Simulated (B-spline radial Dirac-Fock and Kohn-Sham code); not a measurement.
**Elastic scattering of 5 keV electrons by the Fm atom**

Calculated with a radial finite-basis atomic code, using relativistic (Dirac) partial waves in the static field of the Dirac-Fock atom with Furness-McCarthy exchange, without polarisation or absorption potentials.

The run's input, task.json:

```json
{"items": [{
  "Z": 100,
  "q": 0,
  "cfg": [[1, 0, 2], [2, 0, 2], [2, 1, 6], [3, 0, 2], [3, 1, 6], [3, 2, 10], [4, 0, 2], [4, 1, 6], [4, 2, 10], [4, 3, 14], [5, 0, 2], [5, 1, 6], [5, 2, 10], [5, 3, 12], [6, 0, 2], [6, 1, 6], [7, 0, 2]],
  "A": 257,
  "rrms": 5.8852,
  "do": "elastic",
  "energies": [[5000, 0]],
  "theta": [0, 1, 2, 3, 5, 7, 10, 15, 20, 25, 30, 40, 50, 60, 70, 80, 90, 100, 110, 120, 130, 140, 150, 160, 170, 180]
}]}
```

Launch: `python xray2_run.py task.json out`

```csv
θ (°),dσ/dΩ (a₀²/sr),Sherman function
0,431,0.000
1,346,0.000
2,206,0.000
3,116,0.000
5,43.8,0.000
7,19.0,0.001
10,6.66,0.002
15,2.10,0.000
20,0.976,-0.010
25,0.537,-0.021
30,0.326,-0.019
40,0.151,0.045
50,0.0812,0.102
60,0.0468,0.009
70,0.0334,-0.196
80,0.0319,-0.212
90,0.0333,-0.038
100,0.0301,0.168
110,0.0204,0.375
120,0.00966,0.502
130,0.00804,-0.213
140,0.0240,-0.361
150,0.0581,-0.220
160,0.101,-0.122
170,0.137,-0.055
180,0.151,0.000
```

Question: What integrated cross sections go with this distribution?

Answer: The total elastic cross section is 5.65 a₀², the first transport cross section 0.538 a₀² and the second, weighted with (3/2) sin²θ, 0.647 a₀². The mean deflection is ⟨1 − cos θ⟩ = 0.0954, and 3.6 % of the collisions scatter beyond 90°.

On this grid of angles the cross section has minima near 80°, 130°.
